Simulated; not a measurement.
The numbers below are computed, except where a source is named.
Ionisation ladder of osmium, from Os LI to Os LXXVI (ions without a valid solution omitted). Each ion is in the ground configuration listed by NIST, and IE = E(next ion) - E(this ion), with E = 0 for the bare nucleus. Level of theory: scalar-relativistic Kohn-Sham, SCAN, spin-polarised, spherical densities, finite nucleus; open shells are filled with parallel spins first (spin-orbit coupling, left out, can overturn this in heavy ions); meta-GGA in the generalised Kohn-Sham scheme; Fermi nuclear charge, rms radius 5.4126 fm (a radial shooting solver on a logarithmic mesh with Libxc functionals).

species    configuration  E (hartree)  IE, Delta-SCF (eV)  -e(HOMO) (eV)     HOMO  IE, NIST (eV)    kind  error (eV)
Os LI           [Ar] 3d8  -15256.1933              4671.2         4608.5  3d down           4635  theory       +36.2
Os LII          [Ar] 3d7  -15084.5288              4801.7         4738.8  3d down           4779  theory       +22.7
Os LIII         [Ar] 3d6  -14908.0698              4932.3         4869.4  3d down           4917  theory       +15.3
Os LIV          [Ar] 3d5  -14726.8097              5114.9         5048.8    3d up           5052  theory       +62.9
Os LV           [Ar] 3d4  -14538.8407              5252.6         5186.1    3d up           5280  theory       -27.4
Os LVI          [Ar] 3d3  -14345.8121              5390.7         5324.0    3d up           5421  theory       -30.3
Os LVII         [Ar] 3d2  -14147.7083              5529.0         5462.3    3d up           5575  theory       -46.0
Os LVIII        [Ar] 3d1  -13944.5209              5667.4         5600.6    3d up           5717  theory       -49.6
Os LIX              [Ar]  -13736.2473              6241.6         6184.5       3p           6115  theory      +126.6
Os LX       [Ne] 3s2 3p5  -13506.8730              6362.5         6306.0  3p down           6240  theory      +122.5
Os LXI      [Ne] 3s2 3p4  -13273.0557              6480.3         6425.5  3p down           6376  theory      +104.3
Os LXIV     [Ne] 3s2 3p1  -12541.5973              6894.2         6837.5    3p up           7185  theory      -290.8
Os LXVII            [Ne]  -11733.1638             17045.5        16886.4       2p          16560  theory      +485.5
Os LXVIII   [He] 2s2 2p5  -11106.7537             17376.1        17219.3  2p down          16900  theory      +476.1
Os LXIX     [He] 2s2 2p4  -10468.1933             17696.0        17544.7  2p down          17270  theory      +426.0
Os LXX      [He] 2s2 2p3   -9817.8788             18172.0        18006.5    2p up          17620  theory      +552.0
Os LXXI     [He] 2s2 2p2   -9150.0698             18512.5        18349.2    2p up          19600  theory     -1087.5
Os LXXII    [He] 2s2 2p1   -8469.7491             18841.6        18684.1    2p up          20030  theory     -1188.4
Os LXXIII       [He] 2s2   -7777.3345               20614          20503       2s          20570  theory       +43.9
Os LXXIV        [He] 2s1   -7019.7894               20960          20847    2s up        20920.6  theory       +39.3
Os LXXV             [He]   -6249.5274               84294          83812       1s        83976.2  theory      +318.0
Os LXXVI             1s1   -3151.7723               85764          85278    1s up        85614.4  theory      +149.7

Reference values: NIST Atomic Spectra Database (exp. = measured, semi-emp. = semi-empirical, theory = theoretical value adopted there). The ionisation energy per charge of the ion left behind rises most, in proportion, at Os LXXV ([He]), from 283.24 to 1123.9 eV. Open shells are spherical and high-spin; term and fine-structure splittings are not resolved. Spin-orbit splitting is averaged out at the scalar-relativistic level.

Run times: 24 timed runs behind this needed 0.05 to 0.69 s of wall time each (median 0.12 s), on one thread (processor not recorded).
